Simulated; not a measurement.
Reactions of CH₅BrOSi (`OC[SiH2]Br`).

Calculated with an electronic-structure code (gas phase, PBE0-D4/def2-TZVP geometries, no zero-point term in ΔE). CCSD(T)/CBS adds triple-zeta CCSD(T) − MP2 to the extrapolated MP2 energy (def2 sets, frozen cores). This one scheme is used for every species. Functionals use def2-TZVPP. For Br outer-core shells are correlated without core-valence functions, which leaves a few kJ/mol of doubt a bond. Scalar relativity is left out up to krypton. One conformer a species, not always the lowest.

```tsv
reaction	PBE-D4 (kJ/mol)	r2SCAN-D4 (kJ/mol)	CCSD(T)/CBS(def2) (kJ/mol)
`OC[SiH2]Br` + `[NH2][AlH2]` → `[AlH2][NH][SiH2]Br` + CH₃OH	-67	-75	-79
`OC[SiH2]Br` + silanol → `[SiH3]O[SiH2]Br` + CH₃OH	-110	-124	-129
`OC[SiH2]Br` + HBr → `BrC[SiH2]Br` + H₂O	-46	-47	-58
`OC[SiH2]Br` + `O=CO` → `O=CO[SiH2]CO` + HBr	28	20	15
`OC[SiH2]Br` → CH₃OH + `[SiH]Br`	179	197	183
`OC[SiH2]Br` + silanol → `OC[SiH2]O[SiH3]` + HBr	-1	-11	-14
`OC[SiH2]Br` + H₂O → `OC[SiH2]O` + HBr	17	10	15
```

Largest T1 diagnostic: 0.016, for `O=CO`.

Wall times of runs on species here: PBE0-D4/def2-TZVP vibrational analysis (11 runs), 0.8 s to 2.7 min each. They ran on 2 to 4 threads of various AMD EPYC and Arm Neoverse processors (where recorded), plus one NVIDIA H100 GPU for one of the runs. Some shared hosts and GPUs; development build.
